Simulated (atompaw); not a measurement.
## Logarithmic derivatives: Cu, PAW (atompaw)

copper (Cu), PAW, made with atompaw 4.2.0.5 (PBEsol, scalar-relativistic). Core [Ar], reference 3d10 4s0 4p1. Waves: 4s (bound, empty): rc 3.00 bohr; 4s channel at 1.75 Ry: rc 3.00 bohr; 4p (bound): rc 3.00 bohr; 4p channel at 0.5 Ry: rc 3.00 bohr; 3d (bound): rc 1.55 bohr; 3d channel at 1.25 Ry: rc 1.55 bohr. Local part: troulliermartins scheme with l = 3 at -0.5 Ry, radius 2.85 bohr. Core correction: smooth core density matched at 2.00 bohr. Augmentation charge: sinc compensation charge, radius 2.80 bohr; PAW radius 3.00 bohr; waves and projectors: custom rrkj gramschmidtortho.

The phase is arctan(r·u′/u) with u = r·R(r), unwrapped; energies in Ry, scanned from -3 to 5 Ry. A pole is an energy at which the radial function vanishes at the test radius. The pseudo phase is shifted by a multiple of π to meet the all-electron one at the reference energy, and phase errors are pseudo minus all-electron; the curves can meet again beyond the range given. Levels narrower than the energy grid can be missing from the lists of poles.

```
channel  radius (bohr)  reference energy (Ry)  poles, all-electron  poles, pseudo  unbroken range about the reference energy with phases within 0.05 rad  phase error 1 Ry above the reference energy (rad)
      s           3.02                  -0.45                 0.37     0.36, 4.62                                                              below 2.6                                             -0.001
      p           3.02                  -0.13                 1.22           1.22                                                              below 2.8                                             -0.000
      d           3.02                  -0.53          -0.48, 2.81    -0.48, 2.81                                                              below 4.6                                             -0.000
```

Phases in the p channel:

| E (Ry) | all-electron | pseudo |
| --- | --- | --- |
| -3.00 | 1.367 | 1.367 |
| -2.52 | 1.346 | 1.345 |
| -2.04 | 1.315 | 1.315 |
| -1.56 | 1.269 | 1.269 |
| -1.08 | 1.186 | 1.186 |
| -0.60 | 0.990 | 0.990 |
| -0.12 | 0.169 | 0.169 |
| 0.36 | -1.149 | -1.149 |
| 0.84 | -1.466 | -1.466 |
| 1.32 | -1.592 | -1.592 |
| 1.80 | -1.678 | -1.680 |
| 2.28 | -1.768 | -1.775 |
| 2.76 | -1.910 | -1.944 |
| 3.24 | -2.285 | -2.555 |
| 3.72 | -3.586 | -4.096 |
| 4.20 | -4.302 | -4.485 |
| 4.68 | -4.499 | -4.614 |

Time and hardware: the atompaw run behind this took 6.6 s on one thread (processor not recorded).
